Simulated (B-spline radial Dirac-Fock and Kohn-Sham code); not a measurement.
**Po⁷³⁺: eigenvalues, ΔSCF and the reference**

System: Po⁷³⁺, [Ne] 3s1.

The density-functional columns are spherical, spin-unpolarised Dirac-Kohn-Sham results without Breit or QED terms: −ε is minus the orbital energy of the initial state and ΔSCF the difference of two total energies. The reference in the last column comes from multi-electron Dirac-Fock with separately optimised hole states, Breit and Lamb-shift corrections added in first order. All numbers are from a radial B-spline solver, in eV; a selection of levels is shown. The Kohn-Sham columns are given as differences from the reference. For the 1s level of heavy atoms much of the gap between ΔSCF and the reference is the Breit and QED part, -526.1 eV here; for other levels the error of the functional can be larger.

```
level  LDA −ε − DF  LDA ΔSCF − DF  Dirac-Fock
2p1/2       -127.6          +97.3     22974.4
2p3/2       -152.5          +39.8     20464.1
   3s        -52.1          +16.3      9707.3
```

For the outermost level NIST gives 9710 ± 90 eV (theoretical); the differences from it are LDA −ε -54.84, LDA ΔSCF +13.61, Dirac-Fock -2.72 eV.

Values without a named source are computed, but for edge energies of neutral atoms, which are taken from tables.
